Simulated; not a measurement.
All-electron atom: As II in [Ar] 3d10 4s2 4p2 (the NIST ground configuration). Calculated with a radial shooting solver on a logarithmic mesh with Libxc functionals: scalar-relativistic Kohn-Sham, XLYP, spin-polarised, spherical densities, point nucleus; open shells are filled with parallel spins first.

Normalised radial functions P(r) = r R(r), r in bohr:

| r | 3p up | 3d down | 4p down |
|---|---|---|---|
| 0.00771 | 0.0232 | 0.0002 | 0.0060 |
| 0.01028 | 0.0388 | 0.0005 | 0.0100 |
| 0.01383 | 0.0652 | 0.0012 | 0.0168 |
| 0.01859 | 0.1075 | 0.0028 | 0.0277 |
| 0.02499 | 0.1728 | 0.0064 | 0.0445 |
| 0.0336 | 0.2682 | 0.0140 | 0.0691 |
| 0.04481 | 0.3924 | 0.0295 | 0.1010 |
| 0.06025 | 0.5427 | 0.0613 | 0.1393 |
| 0.08101 | 0.6810 | 0.1214 | 0.1740 |
| 0.1089 | 0.7368 | 0.2270 | 0.1862 |
| 0.1464 | 0.6117 | 0.3944 | 0.1501 |
| 0.1969 | 0.2289 | 0.6261 | 0.0460 |
| 0.2626 | -0.3606 | 0.8839 | -0.1086 |
| 0.353 | -0.9924 | 1.1105 | -0.2598 |
| 0.4746 | -1.3547 | 1.2045 | -0.3044 |
| 0.6381 | -1.2752 | 1.1107 | -0.1734 |
| 0.8579 | -0.8720 | 0.8636 | 0.1089 |
| 1.153 | -0.4283 | 0.5577 | 0.4310 |
| 1.538 | -0.1487 | 0.2955 | 0.6515 |
| 2.068 | -0.0314 | 0.1175 | 0.6936 |
| 2.781 | -0.0036 | 0.0329 | 0.5579 |
| 3.739 | -0.0002 | 0.0058 | 0.3408 |
| 5.027 | 0.0000 | 0.0006 | 0.1447 |
| 6.758 | 0.0000 | 0.0000 | 0.0381 |
| 9.014 | 0.0000 | 0.0000 | 0.0060 |
| 12.12 | 0.0000 | 0.0000 | 0.0004 |
| 16.29 | 0.0000 | 0.0000 | 0.0000 |

3p up: eigenvalue -143.15 eV, 1 radial node at r = 0.222 bohr, <r> = 0.617 bohr, 90 % of the charge inside 0.948 bohr. 3d down: eigenvalue -50.017 eV, 0 radial nodes, <r> = 0.676 bohr, 90 % of the charge inside 1.13 bohr. 4p down (empty): eigenvalue -12.380 eV, 2 radial nodes at r = 0.216, 0.775 bohr, <r> = 2.36 bohr, 90 % of the charge inside 3.64 bohr.

The run behind this took 0.31 s (wall time) on one thread (processor not recorded).
